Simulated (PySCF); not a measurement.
Intended: PbS (SMILES [S]=[Pb]), singlet, geometry from GFN2-xTB (such geometries of metal compounds can be far from the true shape) (core potentials on Pb), HF/def2-SVP run with PySCF.

The PySCF input:
```python
from pyscf import gto, scf

mol = gto.M(
    atom='''
Pb   -0.000000   -0.000000   -0.376514
S     0.000000    0.000000    1.929635
''',
    basis='def2-svp',
    ecp={'Pb': 'def2-svp'},
    charge=1,
    spin=0,
    verbose=4,
)

mf = scf.RHF(mol)
mf.kernel()
mf.analyze()
```

The log (banner, timings and long lists left out):

```
Traceback (most recent call last):
  File "input.py", line 3, in <module>
  File "site-packages/pyscf/gto/mole.py", line 119, in M
  File "site-packages/pyscf/gto/mole.py", line 2604, in build
  File "site-packages/pyscf/gto/mole.py", line 2392, in nelec
RuntimeError: Electron number 37 and spin 0 are not consistent
Note mol.spin = 2S = Nalpha - Nbeta, not 2S+1
```

Task: Why isn't this the intended calculation, and what should change?

Result: The charge was typed as 1. The program stops before any SCF cycle: `RuntimeError: Electron number 37 and spin 0 are not consistent`. Mend: charge=0.
```diff
     ecp={'Pb': 'def2-svp'},
-    charge=1,
+    charge=0,
     spin=0,
```
The mended run converges to -589.26940 Eh.
